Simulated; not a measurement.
The same path of H2Se + H6SiSn (11 atoms, charge 0, multiplicity 1) was run 3 times with different band settings. Lost on the way: Sn1–Si2, H6–Se7. Made: Sn1–Se7, Si2–H6.

Method: RKS PBE-D4/def2-SVP.

Relaxed end points:

```xyz
11
Properties=species:S:1:pos:R:3
Sn -1.573 -0.522 -0.599
Si 0.416 1.108 -0.870
H -1.071 -2.162 -0.810
H -2.304 -0.358 0.958
H -2.789 -0.184 -1.791
H 2.377 -1.092 1.240
Se 1.159 -1.260 2.071
H 0.628 1.913 0.385
H 0.164 2.074 -2.000
H 1.687 0.361 -1.176
H 1.308 0.123 2.591
```

```xyz
11
Properties=species:S:1:pos:R:3
Sn -1.720 -1.261 0.409
Si 1.501 1.321 -0.974
H -2.106 -2.845 -0.150
H -3.065 -0.545 1.225
H -1.220 -0.250 -0.903
H 1.795 -0.148 -0.889
Se 0.238 -1.599 2.036
H 0.740 1.753 0.250
H 0.677 1.613 -2.197
H 2.788 2.094 -1.048
H 0.373 -0.133 2.241
```

Common settings: climbing image yes; optimiser quadratic models (default); start path through a guess of the saddle point; force threshold 0.03 eV/Å; iteration limit 60; end points relaxed.

| run | movable images | spring |
| --- | --- | --- |
| 1 | 5 | 5.0 eV/Å² |
| 2 | 1 | 5.0 eV/Å² |
| 3 | 5 | 20.0 eV/Å² |

(1) What does each run give, and how far can it be trusted?

Answers

(1) Run 1: converged after 23 iterations, highest image 1.628 eV above the first end. Neighbouring images differ by up to 1.7 eV, so the band resolves the path poorly. A vibrational analysis at the climbing image gives one clearly imaginary mode, 1015i cm⁻¹: a first-order saddle point.
Run 2: converged after 36 iterations, highest image 1.637 eV above the first end. Neighbouring images differ by up to 2.0 eV, so the band resolves the path poorly. The order of the stationary point at the top wasn't checked. So few images can step over the top or miss a turn of the path.
Run 3: converged after 43 iterations, highest image 1.630 eV above the first end. Neighbouring images differ by up to 1.6 eV, so the band resolves the path poorly. Another band between the same ends (5 images) ends at a top of the same energy, where a vibrational analysis finds 1 clearly imaginary mode.
The orbitals stay closed-shell, which can raise the energy where a bond breaks towards radicals; this wasn't checked here.

Wall time of the runs: PBE-D4/def2-SVP relaxation (2 runs, 11 atoms), 30 to 37 s each; PBE-D4/def2-SVP vibrational analysis, 1.7 min; PBE-D4/def2-SVP path search (3 runs, 11 atoms), 88 s to 8.3 min each. They ran on 2 threads of Arm Neoverse V1. Launch command: `dft run input.yaml --threads 2 --pin off --max-ram 3072MiB --backend cpu --events-out ev --progress --plain --runs-dir out`. The times give a sense of scale, and aren't a controlled comparison. The hosts were shared, and the program was a development build.
